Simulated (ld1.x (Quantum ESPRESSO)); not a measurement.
LDA (PZ) TM dataset for bismuth (Bi), scalar-relativistic all-electron reference.

* Element: bismuth
* Generator: ld1.x (Quantum ESPRESSO) 7.5
* Type: norm-conserving Troullier–Martins (Kleinman–Bylander form)
* Functional: LDA (PZ)
* Relativity: scalar-relativistic
* Frozen core: [Xe] 4f14
* Valence charge: 15
* Reference configuration: 5d10 6s2 6p3
* Partial waves: 6p (bound): rc 2.60 bohr; 5d (bound): rc 1.80 bohr; 6s (bound): rc 0.80 bohr
* Local potential: the s channel
* Core correction: none

Question: Does this generation succeed?

Answer: No. ld1.x (Quantum ESPRESSO) 7.5 stopped with "run_pseudo: Errors in PS-KS equation": the pseudo-atom solver did not find the valence states with the expected number of nodes, which is the usual sign of a ghost state. The 6s radius of 0.80 bohr lies inside the outermost node of the all-electron wave at 0.98 bohr. Before that it printed "Warning: n=1, l=0 expected 0 nodes, found 1".

Timing: the calculation behind this lasted 0.48 s of wall time on one thread (processor not recorded).
